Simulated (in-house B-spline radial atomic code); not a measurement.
Successive ionisation energies of dubnium; each step leads to the configuration of the next row (after the last: [Ar] 3d10 4s2 4p1/2(2) 4p3/2(1)). Dirac energy differences include first-order Breit, QED and recoil terms. NIST's values go from ground level to ground level; the uncertainty of those that are theory runs from under 0.1 % in few-electron ions to several per cent in heavy many-electron ones. Computed with an all-electron radial atomic-structure program (B-spline basis): Dirac-Hartree-Fock, jj configuration that fills j = l - 1/2 first, finite nuclei.

A number in brackets counts the electrons of a j subshell.

```json
{"ion": "Db60+", "configuration": "[Kr] 4d3/2(4) 4d5/2(5)", "ionisation energy (eV)": "4060.8", "tabulated value (eV)": "4057", "computed minus tabulated (eV)": "4", "highest orbital": "4d5/2", "largest mean radius (bohr)": "0.26898"}
{"ion": "Db61+", "configuration": "[Kr] 4d3/2(4) 4d5/2(4)", "ionisation energy (eV)": "4147.4", "tabulated value (eV)": "4145", "computed minus tabulated (eV)": "2", "highest orbital": "4d5/2", "largest mean radius (bohr)": "0.26804"}
{"ion": "Db62+", "configuration": "[Kr] 4d3/2(4) 4d5/2(3)", "ionisation energy (eV)": "4234.6", "tabulated value (eV)": "4237", "computed minus tabulated (eV)": "-2", "highest orbital": "4d5/2", "largest mean radius (bohr)": "0.2671"}
{"ion": "Db63+", "configuration": "[Kr] 4d3/2(4) 4d5/2(2)", "ionisation energy (eV)": "?", "tabulated value (eV)": "?", "computed minus tabulated (eV)": "?", "highest orbital": "?", "largest mean radius (bohr)": "?"}
{"ion": "Db64+", "configuration": "[Kr] 4d3/2(4) 4d5/2(1)", "ionisation energy (eV)": "4410.8", "tabulated value (eV)": "4411", "computed minus tabulated (eV)": "0", "highest orbital": "4d5/2", "largest mean radius (bohr)": "0.26524"}
{"ion": "Db65+", "configuration": "[Kr] 4d3/2(4)", "ionisation energy (eV)": "?", "tabulated value (eV)": "?", "computed minus tabulated (eV)": "?", "highest orbital": "?", "largest mean radius (bohr)": "?"}
{"ion": "Db66+", "configuration": "[Kr] 4d3/2(3)", "ionisation energy (eV)": "?", "tabulated value (eV)": "?", "computed minus tabulated (eV)": "?", "highest orbital": "?", "largest mean radius (bohr)": "?"}
{"ion": "Db67+", "configuration": "[Kr] 4d3/2(2)", "ionisation energy (eV)": "4803.6", "tabulated value (eV)": "4810", "computed minus tabulated (eV)": "-6", "highest orbital": "4d3/2", "largest mean radius (bohr)": "0.2623"}
{"ion": "Db68+", "configuration": "[Kr] 4d3/2(1)", "ionisation energy (eV)": "4896.8", "tabulated value (eV)": "4900", "computed minus tabulated (eV)": "-3", "highest orbital": "4d3/2", "largest mean radius (bohr)": "0.2613"}
{"ion": "Db69+", "configuration": "[Ar] 3d10 4s2 4p6", "ionisation energy (eV)": "5264.4", "tabulated value (eV)": "5260", "computed minus tabulated (eV)": "4", "highest orbital": "4p3/2", "largest mean radius (bohr)": "0.26031"}
{"ion": "Db70+", "configuration": "[Ar] 3d10 4s2 4p1/2(2) 4p3/2(3)", "ionisation energy (eV)": "5353.8", "tabulated value (eV)": "5350", "computed minus tabulated (eV)": "4", "highest orbital": "4p3/2", "largest mean radius (bohr)": "0.25927"}
{"ion": "Db71+", "configuration": "[Ar] 3d10 4s2 4p1/2(2) 4p3/2(2)", "ionisation energy (eV)": "5443.6", "tabulated value (eV)": "5450", "computed minus tabulated (eV)": "-6", "highest orbital": "4p3/2", "largest mean radius (bohr)": "0.25836"}
```

**Question.** Fill in the row of Db63+.

**Answer.** ionisation energy (eV): 4322.4; tabulated value (eV): 4326; computed minus tabulated (eV): -4; highest orbital: 4d5/2; largest mean radius (bohr): 0.26617.

**Question.** Fill in the row of Db65+.

**Answer.** ionisation energy (eV): 4619.1; tabulated value (eV): 4620; computed minus tabulated (eV): -1; highest orbital: 4d3/2; largest mean radius (bohr): 0.26432.

**Question.** Fill in the row of Db66+.

**Answer.** ionisation energy (eV): 4711.0; tabulated value (eV): 4710; computed minus tabulated (eV): 1; highest orbital: 4d3/2; largest mean radius (bohr): 0.26331.

Run times: 13 timed runs behind this needed 0.31 to 0.64 s of wall time each (median 0.5 s), on one thread (processor not recorded).
